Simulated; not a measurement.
Reactions of CH$_{5}$ClGeOSi (`[SiH3][CH]1[O][GeH]1[Cl]`).

Computed with an electronic-structure code on PBE0-D4/def2-TZVP structures; ΔE is electronic, products minus reactants. CBS: MP2 limit from def2 TZ/QZ plus the TZ coupled-cluster correction, frozen cores. This one scheme is used for every species. DFT in def2-TZVPP. For Ge, Se outer-core shells are correlated without core-valence functions, which leaves a few kJ/mol of doubt a bond. Scalar relativity is left out up to krypton. One conformer a species, not always the lowest.

```csv
reaction,CCSD(T)/CBS(def2) (kJ/mol)
`[SiH3][C@H]1[O][Ge@@H]1[Cl]` + `O=CO` → `O=CO[SiH3]` + `[Cl][GeH]1[CH2][O]1`,-78
`[SiH3][C@H]1[O][Ge@@H]1[Cl]` + H₂Se → `[SiH3][SeH]` + `[Cl][GeH]1[CH2][O]1`,-59
`[SiH3][C@H]1[O][Ge@@H]1[Cl]` + `[OH][GeH2][O][SiH3]` → `[SiH3][O][GeH2][O][SiH3]` + `[Cl][GeH]1[CH2][O]1`,?
`[SiH3][C@H]1[O][Ge@@H]1[Cl]` + `[OH][GeH2][SH]` → `[OH][GeH]([SiH3])[SH]` + `[Cl][GeH]1[CH2][O]1`,-18
`[SiH3][C@H]1[O][Ge@@H]1[Cl]` + `BOC=C` → `BOC(=C)[SiH3]` + `[Cl][GeH]1[CH2][O]1`,?
`[SiH3][C@H]1[O][Ge@@H]1[Cl]` + `OB(F)F` → `FB(F)O[SiH3]` + `[Cl][GeH]1[CH2][O]1`,-85
```

(1) Fill in the missing values. (Best estimate.)

Largest T1 diagnostic: 0.016, for `O=CO`.

Results:

(1) Computed: `[SiH3][C@H]1[O][Ge@@H]1[Cl]` + `[OH][GeH2][O][SiH3]` → `[SiH3][O][GeH2][O][SiH3]` + `[Cl][GeH]1[CH2][O]1`: -99.6 kJ/mol; `[SiH3][C@H]1[O][Ge@@H]1[Cl]` + `BOC=C` → `BOC(=C)[SiH3]` + `[Cl][GeH]1[CH2][O]1`: +9.5 kJ/mol.

Wall times of runs on species here (3 to 13 atoms): PBE0-D4/def2-TZVPP single point (14 runs), 0.56 to 4.1 s each; CCSD(T)/def2-TZVPP single point (14 runs), 1.4 s to 3.6 min each. They ran on 2 to 8 threads of various AMD EPYC, Arm Neoverse and Intel Xeon processors (where recorded). Some hosts were shared, so the times are rough. The program was a development build.
